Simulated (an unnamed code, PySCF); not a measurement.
Gas-phase reaction 2 R1 → P1, each structure at its B3LYP-D3(BJ)/def2-TZVP stationary point, reached from a drawn start (curvature not checked).
P1, H6N2 (SMILES N.N) (charge 0, multiplicity 1):
```xyz
8

N     -1.5662     0.0546    -0.1014
H     -2.1636    -0.7510    -0.2476
H     -2.0925     0.8744    -0.3812
H     -0.7723    -0.0314    -0.7290
N      1.5662    -0.0546     0.1014
H      2.1636     0.7510     0.2476
H      2.0925    -0.8744     0.3812
H      0.7723     0.0314     0.7290
```
R1: NH3 (SMILES N), charge 0, multiplicity 1.

P less R. No zero-point or thermal terms. One arrangement of each flexible species, with no search for the lowest. No counterpoise correction.

Cores are frozen in the correlated methods.

The values were computed with the unnamed code (Gaussian basis) for Hartree–Fock, density functionals and correlated methods; PySCF for the D3/D4 terms. Each number belongs to the level named beside it.

Task: Give the reaction energy at the level MP2/aug-cc-pVTZ.

Result: -3.2 kcal/mol

Task: What is the computed reaction energy (B3LYP-D4/def2-TZVPPD)?

Result: -3.1 kcal/mol

Task: What reaction energy does CCSD/aug-cc-pVTZ give?

Result: -2.9 kcal/mol

The unnamed code is a program for electronic structure.
